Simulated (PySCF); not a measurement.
SMILES [CH2]C(=O)OCCCC, doublet (GFN2-xTB optimised geometry):

```
19

C      1.644    -2.189     0.009
C      1.118    -0.865     0.000
O      1.782     0.157    -0.015
O     -0.239    -0.865     0.000
C     -0.872     0.405     0.000
C     -0.918     1.018     1.400
C     -1.687     2.336     1.407
C     -1.719     2.953     2.799
H      0.981    -3.032     0.040
H      2.708    -2.331    -0.008
H     -0.332     1.076    -0.679
H     -1.881     0.225    -0.380
H     -1.391     0.306     2.080
H      0.105     1.188     1.740
H     -1.213     3.032     0.711
H     -2.708     2.163     1.060
H     -0.709     3.152     3.151
H     -2.201     2.280     3.505
H     -2.269     3.891     2.788
```

Computed with unrestricted B3LYP/def2-SVP run with PySCF 2.14.0.

**Question.** What are the frontier orbital energies (α orbitals alone; a β orbital can be the lowest empty one) and the dipole moment?

**Answer.** HOMO-2 -8.19 eV, HOMO-1 -7.66 eV, HOMO -7.09 eV, LUMO 1.13 eV, LUMO+1 1.63 eV; dipole moment 1.62 D.

On the same geometry unrestricted PBE/def2-SVP (PySCF) gives HOMO-2 -6.91 eV, HOMO-1 -6.16 eV, HOMO -5.96 eV, LUMO 0.30 eV, LUMO+1 1.08 eV; dipole moment 1.59 D.

Meta-Löwdin charges at B3LYP/def2-SVP: C1 -0.18, C2 0.47, O3 -0.45, O4 -0.35, C5 0.04, C6 -0.17, C7 -0.15, C8 -0.28, H9 0.13, H10 0.13, H11 0.10, H12 0.10, H13 0.08, H14 0.10, H15 0.08, H16 0.08, H17 0.09, H18 0.09, H19 0.09.
